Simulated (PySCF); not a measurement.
Geometry (Å), atoms numbered from 1 in this order:
```xyz
11

Co    0.007   -0.008   -0.143
C     0.149    0.001    1.738
N     0.235    0.007    2.897
C    -0.121   -0.016   -1.924
O    -0.203   -0.021   -3.056
C     1.814   -0.007   -0.121
O     2.946   -0.007   -0.054
C    -0.900    1.540    0.072
O    -1.473    2.501    0.260
C    -0.894   -1.557    0.084
O    -1.462   -2.519    0.279
```

Geometry: PBE0-D3(BJ)/def2-SVP; GIAO absolute shieldings from PySCF, gas phase, non-relativistic, averaged over equivalent atoms.

At B3LYP/pcSseg-1 (pcSseg-2 on Co) (243 basis functions, 71 s wall time on 1 thread of an Arm Neoverse V1, shared host):
```json
{"atoms": "Co1", "σ (ppm)": "-3277.4"}
{"atoms": "C4/C6/C8/C10", "σ (ppm)": "-36.0"}
{"atoms": "C2", "σ (ppm)": "67.8"}
{"atoms": "N3", "σ (ppm)": "-149.1"}
{"atoms": "O5/O7/O9/O11", "σ (ppm)": "-96.5"}
```

What do these become at PBE/pcSseg-1 (pcSseg-2 on Co)?

Answers


```json
{"atoms": "Co1", "σ at PBE/pcSseg-1 (pcSseg-2 on Co)": "-2260.6", "change": "+1016.8"}
{"atoms": "C4/C6/C8/C10", "σ at PBE/pcSseg-1 (pcSseg-2 on Co)": "-21.8", "change": "+14.2"}
{"atoms": "C2", "σ at PBE/pcSseg-1 (pcSseg-2 on Co)": "80.4", "change": "+12.6"}
{"atoms": "N3", "σ at PBE/pcSseg-1 (pcSseg-2 on Co)": "-130.4", "change": "+18.7"}
{"atoms": "O5/O7/O9/O11", "σ at PBE/pcSseg-1 (pcSseg-2 on Co)": "-83.2", "change": "+13.3"}
```

The largest change is at Co1 (Co bonded to 5 C). Cost: 243 basis functions, 3.2 min wall time on 1 thread of an Arm Neoverse V1, shared host.

The averaged C atoms aren't alike in the static structure (σ from -54 to -30 ppm); the average presumes fast exchange among these sites.
